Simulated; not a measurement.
C₂H₇S, charge +1, singlet, at a GFN2-xTB geometry; CCSD/3-21G.

Starting point, a job that works:

Input for the program:
Input:
```yaml
crystal:
  periodic: [false, false, false]
  atoms:
    - {symbol: C, position_ang: [1.53145653, 0.73564742, 0.10694436]}
    - {symbol: C, position_ang: [0.02726540, 0.87468496, 0.06850411]}
    - {symbol: S, position_ang: [-0.75523355, -0.79638233, -0.18004300]}
    - {symbol: H, position_ang: [-1.99146346, -0.50823109, 0.28749942]}
    - {symbol: H, position_ang: [-0.37068924, 1.30238251, 0.98666784]}
    - {symbol: H, position_ang: [-0.29446314, 1.46595224, -0.78878956]}
    - {symbol: H, position_ang: [1.96823129, 1.72963885, 0.17858664]}
    - {symbol: H, position_ang: [1.86336116, 0.16284318, 0.96947556]}
    - {symbol: H, position_ang: [1.91447533, 0.27099735, -0.79813333]}
    - {symbol: H, position_ang: [-0.35804669, -1.34346000, 0.99269072]}
basis:
  gaussian:
    orbitals: 3-21G.json
total_charge: 1
magnetization: {spin_polarized: false}
correlation: {method: ccsd}
```
The basis file holds 3-21G in the JSON format of the Basis Set Exchange.

It converges to -474.91598 Eh.

Edit:
```diff
 crystal:
-  periodic: [false, false, false]
   atoms:
```

Q: What does the program do after this edit?

A: periodic was left out. The program stops before any SCF cycle: `Error: YAML parse error: error: line 2 column 3: crystal: missing field 'lattice' (a structure is typed as 'lattice' and 'atoms', a molecule's as 'atoms' in Å alone, or read from a run's directory, 'checkpoint')`.

Edit:
```diff
 correlation: {method: ccsd}
+accuracy: tight
```

Q: What happens when this is run?

A: accuracy has a value that isn't offered. The program stops before any SCF cycle: `Error: YAML parse error: error: line 20 column 1: unknown variant 'tight', expected one of low, medium, high`.

Edit:
```diff
     orbitals: 3-21G.json
-total_charge: 1
+total_charge: 1.5
 magnetization: {spin_polarized: false}
```

Q: What happens when this is run?

A: The charge isn't a whole number. The program stops before any SCF cycle: `Error: invalid value for 'total_charge': a molecule in open space takes a whole number`.

Edit:
```diff
 magnetization: {spin_polarized: false}
-correlation: {method: ccsd}
+correlation: {method: ccsd, frozen_orbitals: {"C": 0}}
```

Q: What happens when this is run?

A: frozen_orbitals names only one element. The program stops before any SCF cycle: `Error: "frozen_orbitals" has no count for S`.
